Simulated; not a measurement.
Results of a calculation; reference values are marked as such.
Rf2+, 102 electrons, occupied as [Rn] 5f14 7s2. Code: a radial shooting solver on a logarithmic mesh with Libxc functionals. Model: Dirac Kohn-Sham, PBE, spin-unpolarised, spherical densities, point nucleus.

Normalised radial functions P(r) = r R(r) (large component), r in bohr:

r           5d5/2    6s1/2    7s1/2
0.00143    0.0001   0.1267   0.0468
0.002293   0.0003   0.1506   0.0556
0.003647   0.0011   0.1621   0.0599
0.005847   0.0041   0.1430   0.0528
0.0093     0.0139   0.0694   0.0256
0.01491    0.0452  -0.0707  -0.0262
0.02371    0.1290  -0.2129  -0.0787
0.03801    0.3115  -0.1835  -0.0677
0.06046    0.5412   0.1322   0.0491
0.09693    0.4760   0.3104   0.1143
0.1542    -0.2665  -0.2138  -0.0801
0.2471    -0.7956  -0.3074  -0.1099
0.3931     0.3332   0.5896   0.2185
0.6302     1.4060  -0.0861  -0.0665
1.002      0.7825  -1.1339  -0.3370
1.607      0.1281  -0.6251   0.2861
2.555      0.0052  -0.0924   0.7078
4.097      0.0000  -0.0025   0.3703
6.516      0.0000  0.0000   0.0509

5d5/2: eigenvalue -179.72 eV, 2 radial nodes at r = 0.135, 0.357 bohr, <r> = 0.701 bohr, 90 % of the charge inside 1.02 bohr. 6s1/2: eigenvalue -95.806 eV, 5 radial nodes at r = 0.0120, 0.0514, 0.133, 0.290, 0.613 bohr, <r> = 1.14 bohr, 90 % of the charge inside 1.62 bohr. 7s1/2: eigenvalue -20.326 eV, 6 radial nodes at r = 0.0120, 0.0514, 0.133, 0.288, 0.596, 1.35 bohr, <r> = 2.83 bohr, 90 % of the charge inside 4.04 bohr.

The run behind this took 0.32 s (wall time) on one thread (processor not recorded).
